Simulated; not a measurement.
All-electron atom: the nobelium ion No27+ in [Xe] 4f14 5d7.

Method: scalar-relativistic Kohn-Sham, exchange-only LDA, spin-polarised, spherical densities, point nucleus; open shells are filled with parallel spins first (spin-orbit coupling, left out, can overturn this in heavy ions); computed with a radial shooting solver on a logarithmic mesh with Libxc functionals.

Energy parts (eV):
| part | energy |
|---|---|
| total | -987251.46 |
| kinetic | 1230442.63 |
| electron-nucleus | -2507862.42 |
| Hartree | 304175.84 |
| exchange | -14007.52 |

Orbitals (lengths in bohr, moments of r in powers of bohr):
\begin{tabular}{lrrr}
orbital & occ. & eigenvalue (eV) & <r^4> \\ \hline
1s up & 1 & -151100.2 & 1.095e-07 \\
1s down & 1 & -151100.2 & 1.095e-07 \\
2s up & 1 & -30031.14 & 0.00001420 \\
2s down & 1 & -30030.10 & 0.00001420 \\
2p up & 3 & -23985.08 & 0.00001474 \\
2p down & 3 & -23984.12 & 0.00001474 \\
3s up & 1 & -8360.454 & 0.0004998 \\
3s down & 1 & -8359.844 & 0.0004998 \\
3p up & 3 & -6722.577 & 0.0006575 \\
3p down & 3 & -6721.940 & 0.0006574 \\
3d up & 5 & -5541.562 & 0.0005157 \\
3d down & 5 & -5540.696 & 0.0005157 \\
4s up & 1 & -2767.882 & 0.009491 \\
4s down & 1 & -2766.821 & 0.009486 \\
4p up & 3 & -2233.283 & 0.01402 \\
4p down & 3 & -2232.215 & 0.01400 \\
4d up & 5 & -1782.033 & 0.01689 \\
4d down & 5 & -1780.798 & 0.01684 \\
4f up & 7 & -1334.286 & 0.01606 \\
4f down & 7 & -1333.052 & 0.01598 \\
5s up & 1 & -1155.490 & 0.1308 \\
5s down & 1 & -1151.322 & 0.1303 \\
5p up & 3 & -970.2980 & 0.2017 \\
5p down & 3 & -965.5975 & 0.2014 \\
5d up & 5 & -798.4082 & 0.2926 \\
5d down & 2 & -793.5707 & 0.2931 \\
\end{tabular}

The highest occupied level is 5d down at -793.57 eV. The density falls to 0.001 e/bohr^3 at r = 1.51 bohr. For comparison, the ionisation energy in NIST's Atomic Spectra Database is 805 eV (theoretical). In exact Kohn-Sham theory the highest level is minus the ionisation energy, but local and semilocal functionals leave it too shallow, through self-interaction and a potential that decays too fast; potentials with the right tail come closer. Summed over all electrons, <r^2> = 9.653 bohr^2, which gives a Langevin (diamagnetic) susceptibility term of -7.65 x 10^-6 cm^3/mol.

The run behind this took 0.32 s (wall time) on one thread (processor not recorded).
